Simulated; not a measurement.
The lithium ion Li2+, configuration 1s1. Calculated with a radial shooting solver on a logarithmic mesh with Libxc functionals: Dirac Kohn-Sham, PBE, spin-unpolarised, spherical densities, finite nucleus; Fermi nuclear charge, rms radius 2.444 fm.

Radial electron density D(r) = 4 pi r^2 rho(r):

r (bohr)  D(r) (e/bohr)
0.0334          0.09609
0.0359           0.1093
0.03889          0.1260
0.04179          0.1429
0.04527          0.1642
0.04865          0.1858
0.0527           0.2127
0.05664          0.2399
0.06135          0.2736
0.06593          0.3073
0.07142          0.3488
0.07676          0.3900
0.08315          0.4402
0.09007          0.4954
0.0968           0.5493
0.1049           0.6139
0.1127           0.6761
0.1221           0.7497
0.1312           0.8194
0.1421           0.9001
0.1527           0.9750
0.1654            1.060
0.1778            1.136
0.1926            1.219
0.207             1.292
0.2242            1.367
0.241             1.428
0.261             1.486
0.2805            1.527
0.3039            1.559
0.3266            1.572
0.3538            1.570
0.3802            1.550
0.4118            1.508
0.4461            1.445
0.4794            1.371
0.5194            1.272
0.5582            1.171
0.6046            1.047
0.6498           0.9293
0.7039           0.7964
0.7564           0.6785
0.8195           0.5536
0.8806           0.4498
0.954            0.3468
1.025            0.2667
1.111            0.1924
1.193            0.1388
1.293           0.09270
1.389           0.06199
1.505           0.03782
1.617           0.02316
1.752           0.01271
1.883          0.007029
2.04           0.003415

D(r) has 1 maximum, at r = 0.337 bohr.

Cost: the calculation behind this took 0.01 s of wall time on one thread (processor not recorded).
